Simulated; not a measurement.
One start relaxed at several levels (unnamed code in def2-TZVPD with def2 ECPs; no orbitals frozen; the program runs unrestricted): [IrH4]−, multiplicity 5.

```xyz
5

Ir    -0.0193     0.0172     0.0194
H      0.0100     0.0217     1.6818
H      1.6126     0.0026    -0.5452
H     -0.8052     1.3975    -0.5550
H     -0.7980    -1.4389    -0.6011
```
Charge -1, spin multiplicity 5.

MP2 started from a stationary point reached with r2SCANh/def2-TZVPD with def2 ECPs; CCSD(T) started from a stationary point reached with r2SCANh/def2-TZVPD with def2 ECPs. Bonds are judged by distance (1.2 times the sum of covalent radii, 1.32 for bridging hydrogen, 1.5 where pieces are held stiffly; atoms across a flat four-ring of two O, N, S or halogen bridges, and doubly bridged s-block atoms, are not joined).

The multiplicity alone is fixed; the levels may sit in different spatial states.

```json
[
 {"level": "r2SCANh", "first stationary point": "minimum", "lowering from it (kcal/mol)": "0.0", "final structure": "same bonds, tetrahedral", "point group": "D2d", "Ir–H bonds (Å)": "1.668", "lowest mode (cm⁻¹)": "307", "rough cost (core-s, shared machine)": "90"},
 {"level": "CAM-B3LYP", "first stationary point": "minimum", "lowering from it (kcal/mol)": "0.0", "final structure": "same bonds, tetrahedral", "point group": "D2d", "Ir–H bonds (Å)": "1.683 to 1.684", "lowest mode (cm⁻¹)": "316", "rough cost (core-s, shared machine)": "100"},
 {"level": "MP2", "first stationary point": "minimum", "lowering from it (kcal/mol)": "0.0", "final structure": "same bonds, four-coordinate with largest angles of 118° and 118°", "point group": "D2d", "Ir–H bonds (Å)": "1.626", "lowest mode (cm⁻¹)": "300", "rough cost (core-s, shared machine)": "80 (from a pre-relaxed start)"},
 {"level": "CCSD(T)", "first stationary point": "not tested (no Hessian)", "lowering from it (kcal/mol)": "0.0", "final structure": "same bonds, tetrahedral", "point group": "D2d", "Ir–H bonds (Å)": "1.667", "lowest mode (cm⁻¹)": "-", "rough cost (core-s, shared machine)": "2000 (from a pre-relaxed start)"}
]
```

Spin–orbit coupling is left out, which matters for heavy atoms.
r2SCANh: At this level the state lies 55.0 kcal/mol above the end found at multiplicity 1.
r2SCANh: At the end point <S²> = 6.01.
CAM-B3LYP: At this level the state lies 59.2 kcal/mol above the end found at multiplicity 1.
CAM-B3LYP: At the end point <S²> = 6.00.
MP2: At this level the state lies 74.9 kcal/mol above the end found at multiplicity 1.
MP2, CCSD(T): At the end point <S²> of the reference = 6.03.
CCSD(T): At this level the state lies 60.9 kcal/mol above the end found at multiplicity 1.
CCSD(T): Frozen orbitals beyond the core potentials: 0.
